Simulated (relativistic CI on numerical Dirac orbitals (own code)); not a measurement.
Method of calculation: Dirac-Coulomb-Breit CI, KLI orbitals optimised for each configuration, model QED (radiative potential, 1s self-energy scaled to tabulated hydrogen-like ionisation energies), unscaled Slater integrals (own radial code, finite nucleus).

CI space (outside the closed core [Ne]): 3s2.3p6.3d, 3s2.3p5.3d2, 3s.3p6.3d2, 3s2.3p6.4s, 3s2.3p6.4p, 3s2.3p6.4d, 3s2.3p5.3d.4s, 3s2.3p6.4f, 3s2.3p5.3d.4p, 3s2.3p5.3d.4d, 3s2.3p5.3d.4f, 3s.3p6.3d.4s, 3s2.3p6.5s, 3s2.3p6.5p, 3s.3p6.3d.4p, 3p6.3d2.4p, 3s2.3p6.5d, 3s2.3p6.5f, 3s2.3p6.5g, 3s.3p6.3d.4d, 3p6.3d3, 3p5.3d4, 3p5.3d3.4s, 3p6.3d2.4s, 3p5.3d2.4s2, 3p6.3d2.4d, 3p5.3d3.4d, 3p5.3d2.4s.4d. Double excitations out of closed p, d and f shells are left out; levels of such configurations are missing from the list, as are those of other unlisted configurations, and high levels can miss mixing partners. These lack a partner that the ground configuration has and come out too high: 3s2.3p5.3d.4p, 3s2.3p5.3d.4f.

At this charge energies of transitions that change n are usually good to better than 1 %, and those within a shell (Δn = 0) to a few per cent.

Outline of the computed level scheme of Md LXXXIII. Lowest level of each configuration: 3s2.3p6.3d 2D_3/2 at 0.00 eV; 3s2.3p5.3d2 4D°_3/2 at 384.64 eV; 3s.3p6.3d2 4F_3/2 at 2394.74 eV.

Some strong electric-dipole decays among the lowest 45 levels: 3s2.3p5.3d2 2D°_3/2 → 3s2.3p6.3d 2D_3/2 (8.3e+13 s⁻¹); 3s.3p6.3d2 4P_1/2 → 3s2.3p5.3d2 2P°_3/2 (8.2e+13 s⁻¹); 3s.3p6.3d2 4F_5/2 → 3s2.3p5.3d2 2G°_7/2 (5.9e+13 s⁻¹); 3s2.3p5.3d2 2P°_3/2 → 3s2.3p6.3d 2D_5/2 (5.4e+13 s⁻¹); 3s2.3p5.3d2 2D°_5/2 → 3s2.3p6.3d 2D_5/2 (5.3e+13 s⁻¹); 3s2.3p5.3d2 2F°_7/2 → 3s2.3p6.3d 2D_5/2 (5.0e+13 s⁻¹); 3s2.3p5.3d2 2P°_1/2 → 3s2.3p6.3d 2D_3/2 (4.1e+13 s⁻¹); 3s.3p6.3d2 4F_3/2 → 3s2.3p5.3d2 4D°_3/2 (3.3e+13 s⁻¹).

LS names give the leading component of a level, which can be under half, so a name can repeat, a term be missing and a line seem to break the LS rules.

Time and hardware: the run behind this took 3.1 s (wall time) on one thread of Intel Xeon Platinum 8375C (Ice Lake). The host was shared, so the time is rough.
